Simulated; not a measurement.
# Nudged elastic band run: Cl2FH3O2Ti

input.yaml

```yaml
crystal:
  periodic: [false, false, false]
  atoms:
    - { symbol: Ti, position_ang: [-0.04118, 0.030813, 0.190439] }
    - { symbol: O, position_ang: [-0.116857, 0.226924, 2.02481] }
    - { symbol: H, position_ang: [-0.593606, -0.374829, 2.623961] }
    - { symbol: Cl, position_ang: [1.888943, -0.568716, -0.706062] }
    - { symbol: Cl, position_ang: [-1.14416, 1.507992, -1.029914] }
    - { symbol: O, position_ang: [-1.003098, -1.434258, -0.000241] }
    - { symbol: H, position_ang: [-1.202961, -2.038003, -0.737608] }
    - { symbol: F, position_ang: [1.189995, 1.947168, 1.048852] }
    - { symbol: H, position_ang: [0.818022, 1.545209, 1.845265] }
basis:
  gaussian: { orbitals: def2-SVP }
hamiltonian:
  xc: pbe
  dispersion: d4
neb:
  order_check: false
  images: 5
  f_tol: 0.05
  max_iterations: 60
  final_atoms:
    - { symbol: Ti, position_ang: [0.54584735, 0.16306956, -0.5215969] }
    - { symbol: O, position_ang: [-0.81816757, -0.083588, 2.3950819] }
    - { symbol: H, position_ang: [-1.43939976, 0.57104146, 2.01609981] }
    - { symbol: Cl, position_ang: [1.72607519, -0.26882539, -2.32509359] }
    - { symbol: Cl, position_ang: [-1.18775248, 1.50331592, -0.874726] }
    - { symbol: O, position_ang: [-0.08172271, -1.30384581, 0.18724902] }
    - { symbol: H, position_ang: [-0.44404225, -1.09946784, 1.11698571] }
    - { symbol: F, position_ang: [1.48488655, 0.93056474, 0.76297996] }
    - { symbol: H, position_ang: [0.00937368, 0.43003537, 2.50252208] }
  initial_path:
    images:
      - { positions_ang: [[-0.04118, 0.030813, 0.190439], [-0.116857, 0.226924, 2.02481], [-0.593606, -0.374829, 2.623961], [1.888943, -0.568716, -0.706062], [-1.14416, 1.507992, -1.029914], [-1.003098, -1.434258, -0.000241], [-1.202961, -2.038003, -0.737608], [1.189995, 1.947168, 1.048852], [0.818022, 1.545209, 1.845265]] }
      - { positions_ang: [[-0.02318222, 0.01304395, 0.12852402], [-0.09128287, 0.17277388, 2.10734315], [-0.71562146, -0.31546543, 2.61543974], [2.01443855, -0.40250185, -0.71433498], [-1.11876958, 1.63477969, -0.98121534], [-0.96535119, -1.49133051, -0.19873341], [-1.25746242, -2.03790163, -0.43076942], [1.1694927, 1.85740512, 0.91183803], [0.78283649, 1.41149678, 1.82141021]] }
      - { positions_ang: [[-0.00518444, -0.00472509, 0.06660904], [-0.06570874, 0.11862376, 2.1898763], [-0.83763692, -0.25610186, 2.60691847], [2.1399341, -0.2362877, -0.72260795], [-1.09337916, 1.76156738, -0.93251669], [-0.92760437, -1.54840301, -0.39722582], [-1.31196383, -2.03780027, -0.12393084], [1.1489904, 1.76764224, 0.77482407], [0.74765098, 1.27778455, 1.79755542]] }
      - { positions_ang: [[0.01281333, -0.02249414, 0.00469406], [-0.04013461, 0.06447364, 2.27240946], [-0.95965238, -0.19673829, 2.59839721], [2.26542966, -0.07007355, -0.73088093], [-1.06798874, 1.88835507, -0.88381803], [-0.88985756, -1.60547552, -0.59571824], [-1.36646525, -2.0376989, 0.18290774], [1.1284881, 1.67787936, 0.6378101], [0.71246546, 1.14407233, 1.77370064]] }
      - { positions_ang: [[0.19049134, 0.03936043, -0.17073626], [-0.29947893, 0.01511976, 2.31330027], [-1.11956818, 0.0591883, 2.40429807], [2.08564483, -0.13632417, -1.26228515], [-1.10790999, 1.76000868, -0.88078735], [-0.62047928, -1.50493229, -0.33472915], [-1.05899092, -1.72495521, 0.49426706], [1.24728758, 1.42877449, 0.67953339], [0.47810154, 0.90606001, 2.01664112]] }
      - { positions_ang: [[0.36816935, 0.10121499, -0.34616658], [-0.55882325, -0.03423412, 2.35419109], [-1.27948397, 0.31511488, 2.21019894], [1.90586001, -0.20257478, -1.79368937], [-1.14783123, 1.6316623, -0.87775668], [-0.35110099, -1.40438905, -0.07374006], [-0.75151658, -1.41221153, 0.80562638], [1.36608707, 1.17966961, 0.72125667], [0.24373761, 0.66804769, 2.2595816]] }
      - { positions_ang: [[0.54584735, 0.16306956, -0.5215969], [-0.81816757, -0.083588, 2.3950819], [-1.43939976, 0.57104146, 2.01609981], [1.72607519, -0.26882539, -2.32509359], [-1.18775248, 1.50331592, -0.874726], [-0.08172271, -1.30384581, 0.18724902], [-0.44404225, -1.09946784, 1.11698571], [1.48488655, 0.93056474, 0.76297996], [0.00937368, 0.43003537, 2.50252208]] }
```

Run as:

```bash
$ dft run input.yaml --threads 4 --pin off --max-ram 5120MiB --backend cpu --events-out ev --progress --plain --runs-dir out
```

Output, in part (warnings, iteration lines, the closing report on the highest movable image, with atoms numbered from 0):

```
NEB end point (image 0): max|allowed force component| = 1.520e-2 eV/Å (the criterion of neb.relax_end_points is 1.000e-2)
NEB end point (image 6): max|allowed force component| = 2.031e-2 eV/Å (the criterion of neb.relax_end_points is 1.000e-2)
NEB iter   1: max|band force component| = 4.338e1 eV/Å  barrier→ = 6.1887 eV  barrier← = 6.8717 eV  Δτ_max = 0.2000 Å  (305 SCF iters)
NEB iter   2: max|band force component| = 3.104e0 eV/Å  barrier→ = 1.3606 eV  barrier← = 2.0436 eV  Δτ_max = 0.1953 Å  (195 SCF iters)
NEB iter   3: max|band force component| = 1.577e0 eV/Å  barrier→ = 0.7085 eV  barrier← = 1.3915 eV  Δτ_max = 0.1981 Å  (185 SCF iters)
NEB iter   4: max|band force component| = 2.229e0 eV/Å  barrier→ = 0.1940 eV  barrier← = 0.8770 eV  Δτ_max = 0.1001 Å  (183 SCF iters)
NEB iter   5: max|band force component| = 1.264e0 eV/Å  barrier→ = 0.1781 eV  barrier← = 0.8611 eV  Δτ_max = 0.1969 Å  (162 SCF iters)
NEB iter   6: max|band force component| = 6.622e-1 eV/Å  barrier→ = 0.1803 eV  barrier← = 0.8633 eV  Δτ_max = 0.1992 Å  (186 SCF iters)
NEB iter   7: max|band force component| = 5.558e-1 eV/Å  barrier→ = 0.1710 eV  barrier← = 0.8540 eV  Δτ_max = 0.2000 Å  (169 SCF iters)
NEB iter   8: max|band force component| = 4.334e-1 eV/Å  barrier→ = 0.1677 eV  barrier← = 0.8506 eV  CI = image 2  Δτ_max = 0.2000 Å  (185 SCF iters)
NEB iter   9: max|band force component| = 5.482e-1 eV/Å  barrier→ = 0.1696 eV  barrier← = 0.8525 eV  CI = image 2  Δτ_max = 0.1014 Å  (169 SCF iters)
NEB iter  10: max|band force component| = 3.933e-1 eV/Å  barrier→ = 0.1660 eV  barrier← = 0.8489 eV  CI = image 2  Δτ_max = 0.1003 Å  (166 SCF iters)
NEB iter  11: max|band force component| = 1.700e-1 eV/Å  barrier→ = 0.1603 eV  barrier← = 0.8433 eV  CI = image 2  Δτ_max = 0.1980 Å  (168 SCF iters)
NEB iter  12: max|band force component| = 1.942e-1 eV/Å  barrier→ = 0.1563 eV  barrier← = 0.8393 eV  CI = image 2  Δτ_max = 0.0997 Å  (171 SCF iters)
NEB iter  13: max|band force component| = 1.596e-1 eV/Å  barrier→ = 0.1491 eV  barrier← = 0.8321 eV  CI = image 2  Δτ_max = 0.0985 Å  (164 SCF iters)
NEB iter  14: max|band force component| = 1.272e-1 eV/Å  barrier→ = 0.1443 eV  barrier← = 0.8273 eV  CI = image 2  Δτ_max = 0.0541 Å  (165 SCF iters)
NEB iter  15: max|band force component| = 5.763e-2 eV/Å  barrier→ = 0.1421 eV  barrier← = 0.8251 eV  CI = image 2  Δτ_max = 0.1005 Å  (162 SCF iters)
NEB iter  16: max|band force component| = 3.813e-1 eV/Å  barrier→ = 0.1414 eV  barrier← = 0.8244 eV  CI = image 2  Δτ_max = 0.0506 Å  (164 SCF iters)
NEB iter  17: max|band force component| = 7.222e-2 eV/Å  barrier→ = 0.1413 eV  barrier← = 0.8243 eV  CI = image 2  Δτ_max = 0.0952 Å  (163 SCF iters)
NEB iter  18: max|band force component| = 1.884e-1 eV/Å  barrier→ = 0.1413 eV  barrier← = 0.8242 eV  CI = image 2  Δτ_max = 0.0466 Å  (163 SCF iters)
NEB iter  19: max|band force component| = 3.482e-2 eV/Å  barrier→ = 0.1412 eV  barrier← = 0.8242 eV  CI = image 2  Δτ_max = 0.0000 Å  (287 SCF iters)
Total energy: -54988.64295996 eV, -2020.7953561375 hartree
Atom 0 at     0.069311     0.211168     0.009162 Å, force    -0.000375     0.000877     0.000355 eV/Å
Atom 1 at    -0.072997     0.035017     1.975791 Å, force    -0.003518     0.007266    -0.000979 eV/Å
Atom 2 at    -0.912653    -0.124969     2.441897 Å, force     0.001289    -0.002714     0.000892 eV/Å
Atom 3 at     1.932657    -0.447395    -0.966834 Å, force     0.000470    -0.000006    -0.000866 eV/Å
Atom 4 at    -1.056440     1.736418    -1.104677 Å, force    -0.000570    -0.000104     0.000277 eV/Å
Atom 5 at    -0.956117    -1.213309    -0.216250 Å, force     0.003364    -0.000653     0.001551 eV/Å
Atom 6 at    -0.917015    -2.135478     0.095228 Å, force    -0.001711    -0.000485    -0.001336 eV/Å
Atom 7 at     1.120079     1.683341     1.115803 Å, force     0.002117    -0.000585    -0.002473 eV/Å
Atom 8 at     0.588273     1.097507     1.909381 Å, force    -0.001066    -0.003595     0.002580 eV/Å
Dipole moment:    -0.463408    -0.535492     0.602931 e Å
```

The run converged. A vibrational analysis at the climbing image gives one clearly imaginary mode, 437i cm⁻¹: a first-order saddle point. The orbitals stay closed-shell, which can raise the energy where a bond breaks towards radicals; this wasn't checked here.

Final band (atoms are numbered from 1 in the order of the input):

| image | path coordinate (Å) | energy (kJ/mol) | Ti1–O2 (Å) | F8–H9 (Å) | O2–H9 (Å) |
| --- | --- | --- | --- | --- | --- |
| 0 | 0.00 | 0.0 | 1.85 | 0.97 | 1.63 |
| 1 | 0.75 | 1.8 | 1.86 | 0.98 | 1.57 |
| 2 | 1.49 | 13.6 | 1.98 | 1.12 | 1.25 |
| 3 | 2.72 | -33.2 | 2.28 | 1.84 | 0.99 |
| 4 | 3.94 | -60.1 | 2.42 | 2.03 | 0.98 |
| 5 | 5.17 | -61.7 | 2.64 | 2.95 | 0.98 |
| 6 | 6.39 | -65.9 | 3.23 | 2.34 | 0.98 |

The run took 3 min on 4 threads of Intel(R) Xeon(R) Platinum 8259CL CPU @ 2.50GHz (Skylake/Cascade Lake), with other jobs on the host, peak memory 0.25 GiB.
